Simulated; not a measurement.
Initial-state core-level shifts of neutral nobelium when its valence configuration changes from [Rn] 5f14 7s2. All-electron calculation, scalar-relativistic Kohn-Sham, PBE, spin-polarised, spherical densities, point nucleus; open shells are filled with parallel spins first (spin-orbit coupling, left out, can overturn this in heavy ions). Program: a radial shooting solver on a logarithmic mesh with Libxc functionals. Shifts are changes of the shell-averaged eigenvalues in eV (positive: less bound).

valence,3s,4f,5s,6s
5f14 7s1 7p1,-1.872,-1.875,-1.880,-1.940
5f14 6d1 7s1,-0.215,-0.215,-0.209,-0.153
5f13 6d2 7s1,-5.880,-5.874,-5.779,-3.869
5f13 6d1 7s1 7p1,-8.123,-8.119,-8.034,-6.221
5f12 6d2 7s2,-12.889,-12.851,-12.604,-8.503
5f13 6d1 7s2,-6.546,-6.540,-6.452,-4.622
5f13.5 6d1.5 7s1,-3.021,-3.021,-2.978,-2.054
5f12 6d1 7s2 7p1,-15.827,-15.786,-15.546,-11.518
5f13.5 6d1.5 7p1,-4.622,-4.624,-4.584,-3.684

Run times: 10 timed runs behind this needed 0.4 to 0.45 s of wall time each (median 0.42 s), on one thread (processor not recorded).
